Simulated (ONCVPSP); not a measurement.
# An all-electron radial function and its pseudo partner (Th)

Columns: radius, all-electron u(r) and pseudo u(r) of the 6s shell (level -45.89 eV) of thorium in the configuration [Xe] 4f14 5d10 6s2 6p6 6d2 7s2; PBE, scalar-relativistic, ONCV scheme, ONCVPSP 4.0.1.

```json
{"r (bohr)": "0.200", "all-electron": "0.2051", "pseudo": "0.2072"}
{"r (bohr)": "0.400", "all-electron": "-0.1365", "pseudo": "0.3988"}
{"r (bohr)": "0.600", "all-electron": "-0.5323", "pseudo": "0.5639"}
{"r (bohr)": "0.800", "all-electron": "-0.0452", "pseudo": "0.6944"}
{"r (bohr)": "1.000", "all-electron": "0.5393", "pseudo": "0.7827"}
{"r (bohr)": "1.200", "all-electron": "0.8811", "pseudo": "0.8230"}
{"r (bohr)": "1.400", "all-electron": "0.9814", "pseudo": "0.8166"}
{"r (bohr)": "1.600", "all-electron": "0.9289", "pseudo": "0.7722"}
{"r (bohr)": "1.800", "all-electron": "0.8029", "pseudo": "0.6992"}
{"r (bohr)": "2.000", "all-electron": "0.6554", "pseudo": "0.6051"}
{"r (bohr)": "2.200", "all-electron": "0.5150", "pseudo": "0.4981"}
{"r (bohr)": "2.400", "all-electron": "0.3940", "pseudo": "0.3907"}
{"r (bohr)": "2.600", "all-electron": "0.2957", "pseudo": "0.2954"}
{"r (bohr)": "2.800", "all-electron": "0.2189", "pseudo": "0.2188"}
{"r (bohr)": "3.000", "all-electron": "0.1603", "pseudo": "0.1603"}
{"r (bohr)": "3.200", "all-electron": "0.1165", "pseudo": "0.1165"}
{"r (bohr)": "3.400", "all-electron": "0.0841", "pseudo": "0.0841"}
{"r (bohr)": "3.600", "all-electron": "0.0604", "pseudo": "0.0604"}
{"r (bohr)": "3.800", "all-electron": "0.0432", "pseudo": "0.0432"}
{"r (bohr)": "4.000", "all-electron": "0.0308", "pseudo": "0.0308"}
{"r (bohr)": "4.200", "all-electron": "0.0219", "pseudo": "0.0219"}
{"r (bohr)": "4.400", "all-electron": "0.0155", "pseudo": "0.0155"}
{"r (bohr)": "4.600", "all-electron": "0.0110", "pseudo": "0.0110"}
{"r (bohr)": "4.800", "all-electron": "0.0078", "pseudo": "0.0078"}
{"r (bohr)": "5.000", "all-electron": "0.0055", "pseudo": "0.0055"}
{"r (bohr)": "5.200", "all-electron": "0.0038", "pseudo": "0.0038"}
```

Task: How many radial nodes do the two functions have?

Result: The all-electron 6s function has n − l − 1 = 5 (the table is too coarse to show those close to the nucleus); the pseudo-wave has 0, since the states of the same l below it are removed with the core.

Task: At about which radius was the pseudo-wave matched?

Result: 2.95 bohr. The columns agree to 0.0005 from 2.60 bohr on; several derivatives are matched, so the curves merge somewhat inside the radius.

Task: Is the pseudo-wave norm-conserving?

Result: Yes: the ONCV scheme keeps the norm inside the radius equal to the all-electron one, which fixes the energy derivative of the logarithmic derivative at the level.

The ONCVPSP run behind this took 16 s on one thread (processor not recorded).
